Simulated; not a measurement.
Species: the astatine anion At-. Configuration: [Rn].

Method: scalar-relativistic Kohn-Sham, r2SCAN, spin-polarised, spherical densities, finite nucleus; meta-GGA in the generalised Kohn-Sham scheme; Fermi nuclear charge, rms radius 5.5391 fm; Watson sphere of charge +1 and radius 5.04 bohr; computed with a radial shooting solver on a logarithmic mesh with Libxc functionals.

Energy parts (hartree; the electron-nucleus part includes the sphere):
part                       energy
total                 -22879.8442
kinetic                26102.8491
electron-nucleus      -57313.9832
Hartree                 8743.2214
exchange-correlation    -411.9315

Orbitals (lengths in bohr, moments of r in powers of bohr; r(max) is where P^2 peaks; r(90%) holds 90 % of the orbital's charge):
| orbital | occ. | eigenvalue (hartree) | <r> | r(max) | r(90%) |
|---|---|---|---|---|---|
| 1s | 2 | -3526.812 | 0.01529 | 0.009301 | 0.0281 |
| 2s | 2 | -640.5019 | 0.06430 | 0.05431 | 0.100 |
| 2p | 6 | -544.7980 | 0.05883 | 0.04555 | 0.0961 |
| 3s | 2 | -156.6775 | 0.1658 | 0.1532 | 0.243 |
| 3p | 6 | -129.4146 | 0.1684 | 0.1540 | 0.252 |
| 3d | 10 | -102.7807 | 0.1529 | 0.1258 | 0.237 |
| 4s | 2 | -37.11164 | 0.3632 | 0.3434 | 0.520 |
| 4p | 6 | -28.14694 | 0.3880 | 0.3633 | 0.561 |
| 4d | 10 | -18.10150 | 0.4062 | 0.3683 | 0.603 |
| 4f | 14 | -7.13230 | 0.4179 | 0.3284 | 0.657 |
| 5s | 2 | -6.88310 | 0.7911 | 0.7372 | 1.12 |
| 5p | 6 | -4.30223 | 0.8961 | 0.8198 | 1.28 |
| 5d | 10 | -1.40087 | 1.123 | 0.9636 | 1.67 |
| 6s | 2 | -0.65228 | 1.999 | 1.729 | 2.93 |
| 6p | 6 | -0.19630 | 2.806 | 2.220 | 4.31 |

The highest occupied level is 6p at -5.342 eV. Summed over all electrons, <r^2> = 92.22 bohr^2, which gives a Langevin (diamagnetic) susceptibility term of -73 x 10^-6 cm^3/mol. The electron density at the nucleus is 3.805e+06 e/bohr^3 (large components only).

The calculation behind this took 0.24 s on one thread (processor not recorded).
